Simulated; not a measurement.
Two isomers of C2H7BSi: A = `B1C[SiH2]C1`, B = `B1CC[SiH2]1`.

Isolated molecules relaxed with PBE0-D4/def2-TZVP; ΔE leaves out vibrations. CCSD(T)/CBS adds triple-zeta CCSD(T) − MP2 to the extrapolated MP2 energy (def2 sets, frozen cores). Functionals use def2-TZVPP. B3LYP here is the variant with VWN-RPA as its local correlation; programs differ in this.

(1) Which is lower in electronic energy at CCSD(T)/CBS, and by how much? (An estimate is asked.)

(2) Give E(B) − E(A) in kJ/mol with CCSD(T)/def2-SVP, BLYP-D4, HF/def2-TZVPP, r2SCAN-D4, B3LYP-D4, LDA (SPW92), B2PLYP. (An estimate is asked.)

(3) Does the order hold for the free energy at 298.15 K (harmonic terms from PBE0-D4)? (Best estimate.)

Largest T1 diagnostic: 0.012.

Answers

(1) Computed: A, by 109.6 kJ/mol.

(2) The program gave: CCSD(T)/def2-SVP 100.0, BLYP-D4 105.5, HF/def2-TZVPP 95.5, r2SCAN-D4 116.8, B3LYP-D4 106.6, LDA (SPW92) 115.7, B2PLYP 109.8. None reverses the order clearly.

(3) Computed: Yes: G(B) − G(A) = +107.5 kJ/mol.

In def2-TZVPP, CCSD(T) changes the Hartree–Fock value by +12.2 kJ/mol (the triples alone add +2.8 kJ/mol) and MP2 changes it by +22.0 kJ/mol. Leaving LDA and LC-ωPBE aside and taking each functional with its dispersion term where it has one, the values, not all of them listed here, spread over 12.5 kJ/mol, from ωB97X-V to r2SCAN-D4. LDA lies +7.1 kJ/mol from PBE without D4.

Wall times of runs on species here (11 atoms): BLYP-D4/def2-TZVPP single point (2 runs), 2.5 to 4 s each; PBE0-D4/def2-TZVPP single point (2 runs), 3 to 6 s each; wB97X-V/def2-TZVPP single point (2 runs), 9.5 to 15 s each; CCSD(T)/def2-TZVPP single point (2 runs), 6.1 to 9.8 min each. They ran on 2 threads of Arm Neoverse V1 or Arm Neoverse V2. The hosts were shared, so the times are rough. The program was a development build.
